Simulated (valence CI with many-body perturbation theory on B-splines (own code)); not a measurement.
# Bh²⁵⁺: electric-dipole lines

Calculated by configuration interaction combined with many-body perturbation theory (CI+MBPT): four valence electrons over a frozen Dirac-Fock core [Xe] 4f14 5d10, a basis of 7 s, 7 p, 7 d, 7 f, 4 g, 2 h functions for each j, with the one-electron correlation potential Σ1 (screened to all orders), the two-electron term Σ2, the three-electron term Σ3, Breit, model QED; selected single and double excitations, second order for the rest, scaled by the run's own slope (own B-spline code, finite nucleus).

No measured spectrum was set against this ion. As an estimate, terms of the open shell hold to a few per cent of their energy, and close levels can change places; configurations with another count of f electrons can be misplaced by thousands of cm⁻¹. The start configuration was taken from a lighter ion of the sequence.

Lines 201 to 250 of 537 in falling wavelength, among levels below 37.437 eV, chosen from the strongest by gf and those to the six lowest levels. Wavelengths and rates use the calculated energies, so an error of 2000 cm⁻¹ moves a line at 112.8 nm by 2.3 % and its rate by three times that or more. Electric multipoles are in the length gauge, E1 and E2 with the static RPA response of the core. Weak lines are less certain than strong ones. Lines between different terms over intervals too small for the method are left out, as are lines whose strength nearly cancels. Where a level lies close to another of its J and parity, the split of strength between their lines is uncertain. The highest levels of a list are the least certain.

Levels are named by their leading jj configuration (3d3/2^4 stands for four electrons in 3d with j = 3/2), which in mixed levels can hold well under half, so a name can repeat and another be missing. Letters in brackets count levels of one name in rising energy.

| λ vac (nm) | Upper | Lower | A (s⁻¹) | log gf | Branch % |
| --- | --- | --- | --- | --- | --- |
| 112.8 | (5f5/2^3 5f7/2) J=2 [a] | (5f5/2^3 6s) J=1 | 7.64e+04 | -4.14 | 61.9 |
| 112.2 | (5f5/2^2 5f7/2^2) J=7 [c] | (5f5/2 5f7/2^2 6s) J=8 [a] | 6.97e+04 | -3.70 | 9.6 |
| 111.6 | (5f5/2^2 5f7/2 6s) J=4 [c] | (5f5/2^2 6s^2) J=4 | 5.47e+03 | -5.04 | 61.1 |
| 111.4 | (5f5/2 5f7/2^3) J=5 [e] | (5f7/2^3 6s) J=4 [a] | 2.98e+04 | -4.21 | 0.9 |
| 111.1 | (5f5/2 5f7/2^3) J=4 [c] | (5f5/2^2 5f7/2 6s) J=3 [e] | 3.56e+04 | -4.23 | 4.4 |
| 110.7 | (5f5/2^2 5f7/2^2) J=7 [b] | (5f5/2^2 5f7/2 6s) J=7 [b] | 3.24e+04 | -4.05 | 27.4 |
| 110.1 | (5f7/2^4) J=2 | (5f5/2 5f7/2^2 6s) J=3 [e] | 6.89e+04 | -4.20 | 4.9 |
| 110.0 | (5f5/2^2 5f7/2^2) J=4 [d] | (5f5/2^2 5f7/2 6s) J=3 [d] | 8.31e+04 | -3.87 | 10.8 |
| 110.0 | (5f5/2 5f7/2^3) J=4 [e] | (5f5/2 5f7/2^2 6s) J=4 [g] | 4.17e+04 | -4.17 | 1.2 |
| 110.0 | (5f5/2^2 5f7/2^2) J=4 [g] | (5f5/2 5f7/2^2 6s) J=5 [e] | 1.48e+05 | -3.62 | 5.8 |
| 109.9 | (5f5/2^4) J=0 | (5f5/2^3 6s) J=1 | 4.32e+04 | -5.11 | 89.9 |
| 109.3 | (5f5/2 5f7/2^3) J=6 [a] | (5f5/2 5f7/2^2 6s) J=5 [b] | 3.03e+04 | -4.15 | 6.7 |
| 109.2 | (5f5/2 5f7/2^3) J=2 [a] | (5f5/2 5f7/2^2 6s) J=2 [a] | 1.13e+05 | -4.00 | 19.5 |
| 109.1 | (5f5/2 5f7/2^3) J=3 [d] | (5f5/2 5f7/2^2 6s) J=4 [g] | 8.13e+04 | -3.99 | 4.4 |
| 109.0 | (5f5/2 5f7/2^3) J=6 [c] | (5f5/2 5f7/2^2 6s) J=5 [d] | 9.17e+04 | -3.67 | 16.8 |
| 108.8 | (5f5/2^2 5f7/2^2) J=2 [g] | (5f5/2 5f7/2^2 6s) J=3 [c] | 7.64e+04 | -4.17 | 4.2 |
| 108.8 | (5f5/2^2 5f7/2 6s) J=3 [d] | (5f5/2^2 6s^2) J=2 | 2.42e+04 | -4.52 | 54.2 |
| 107.8 | (5f7/2^3 6s) J=3 [a] | (5f7/2^2 6s^2) J=4 | 9.13e+04 | -3.95 | 15.5 |
| 107.3 | (5f5/2 5f7/2^3) J=6 [b] | (5f5/2 5f7/2^2 6s) J=7 [c] | 1.19e+05 | -3.57 | 13.3 |
| 106.8 | (5f5/2^2 5f7/2^2) J=5 [b] | (5f5/2^2 5f7/2 6s) J=5 [b] | 3.55e+04 | -4.18 | 23.5 |
| 106.7 | (5f5/2 5f7/2^3) J=4 [b] | (5f5/2 5f7/2^2 6s) J=5 [c] | 5.04e+04 | -4.11 | 2.1 |
| 106.5 | (5f5/2 5f7/2^3) J=5 [e] | (5f7/2^3 6s) J=6 | 7.75e+04 | -3.84 | 2.4 |
| 106.5 | (5f7/2^3 6s) J=5 [b] | (5f7/2^2 6s^2) J=6 | 8.95e+04 | -3.78 | 15.4 |
| 106.2 | (5f7/2^4) J=4 | (5f7/2^3 6s) J=3 [a] | 4.83e+04 | -4.13 | 1.3 |
| 106.1 | (5f5/2 5f7/2^3) J=5 [d] | (5f5/2 5f7/2^2 6s) J=4 [f] | 3.63e+04 | -4.17 | 1.7 |
| 105.6 | (5f5/2^3 5f7/2) J=4 [a] | (5f5/2^3 6s) J=5 | 6.01e+03 | -5.04 | 15.4 |
| 105.2 | (5f5/2^2 5f7/2^2) J=5 [f] | (5f5/2 5f7/2^2 6s) J=4 [a] | 5.15e+04 | -4.03 | 3.7 |
| 105.1 | (5f5/2 5f7/2^3) J=3 [e] | (5f5/2 5f7/2^2 6s) J=2 [e] | 1.34e+05 | -3.81 | 6.5 |
| 104.9 | (5f5/2^2 5f7/2^2) J=7 [c] | (5f5/2 5f7/2^2 6s) J=6 [a] | 1.85e+05 | -3.34 | 25.4 |
| 104.9 | (5f5/2^3 5f7/2) J=2 [b] | (5f5/2^3 6s) J=1 | 9.96e+03 | -5.09 | 33.9 |
| 104.8 | (5f5/2 5f7/2^2 6s) J=6 [c] | (5f5/2 5f7/2 6s^2) J=5 | 1.38e+05 | -3.53 | 92.1 |
| 104.7 | (5f5/2 5f7/2^2 6s) J=5 [c] | (5f5/2 5f7/2 6s^2) J=5 | 6.70e+04 | -3.92 | 53.3 |
| 104.2 | (5f5/2^2 5f7/2^2) J=3 [e] | (5f5/2^2 5f7/2 6s) J=2 [d] | 1.02e+05 | -3.94 | 13.0 |
| 104.0 | (5f5/2 5f7/2^3) J=4 [a] | (5f5/2 5f7/2^2 6s) J=4 [a] | 6.92e+04 | -4.00 | 9.9 |
| 104.0 | (5f5/2^2 5f7/2^2) J=2 [d] | (5f5/2^2 5f7/2 6s) J=2 [b] | 7.39e+04 | -4.22 | 7.2 |
| 103.8 | (5f5/2^2 5f7/2 6s) J=1 [c] | (5f5/2^2 6s^2) J=2 | 3.12e+05 | -3.82 | 91.9 |
| 103.7 | (5f5/2 5f7/2^3) J=2 [b] | (5f5/2 5f7/2^2 6s) J=2 [b] | 8.54e+04 | -4.16 | 5.1 |
| 103.6 | (5f5/2^2 5f7/2^2) J=5 [a] | (5f5/2^2 5f7/2 6s) J=4 [a] | 3.47e+04 | -4.21 | 17.3 |
| 103.6 | (5f5/2 5f7/2^3) J=8 [b] | (5f5/2 5f7/2^2 6s) J=8 [b] | 4.40e+04 | -3.92 | 6.7 |
| 103.4 | (5f5/2 5f7/2^2 6s) J=2 [c] | (5f5/2 5f7/2 6s^2) J=3 | 8.90e+04 | -4.15 | 24.3 |
| 103.4 | (5f5/2 5f7/2^3) J=5 [b] | (5f5/2 5f7/2^2 6s) J=4 [d] | 5.81e+04 | -3.99 | 4.6 |
| 103.0 | (5f5/2^2 5f7/2 6s) J=2 [d] | (5f5/2^2 6s^2) J=2 | 1.82e+04 | -4.84 | 54.3 |
| 102.8 | (5f5/2 5f7/2^2 6s) J=5 [e] | (5f5/2 5f7/2 6s^2) J=6 | 3.76e+04 | -4.18 | 13.4 |
| 102.4 | (5f5/2^2 5f7/2^2) J=4 [c] | (5f5/2^2 5f7/2 6s) J=3 [c] | 4.53e+04 | -4.19 | 12.8 |
| 101.4 | (5f5/2 5f7/2^3) J=7 [b] | (5f5/2 5f7/2^2 6s) J=7 [b] | 3.23e+04 | -4.13 | 8.8 |
| 101.4 | (5f5/2^2 5f7/2^2) J=8 [c] | (5f5/2 5f7/2^2 6s) J=7 [a] | 5.49e+04 | -3.84 | 9.6 |
| 101.3 | (5f5/2^2 5f7/2^2) J=6 [b] | (5f5/2^2 5f7/2 6s) J=6 [b] | 5.47e+04 | -3.96 | 29.1 |
| 101.2 | (5f5/2^2 5f7/2^2) J=4 [f] | (5f5/2 5f7/2^2 6s) J=4 [a] | 6.92e+04 | -4.02 | 2.5 |
| 100.8 | (5f7/2^4) J=4 | (5f7/2^3 6s) J=4 [a] | 2.48e+05 | -3.47 | 6.5 |
| 100.6 | (5f5/2^2 5f7/2^2) J=6 [d] | (5f5/2^2 5f7/2 6s) J=7 [b] | 3.72e+04 | -4.14 | 5.3 |

Cost: the run behind this took 8.8 min of wall time on one thread of Intel Xeon at 2.3 GHz. The host was shared with other jobs.
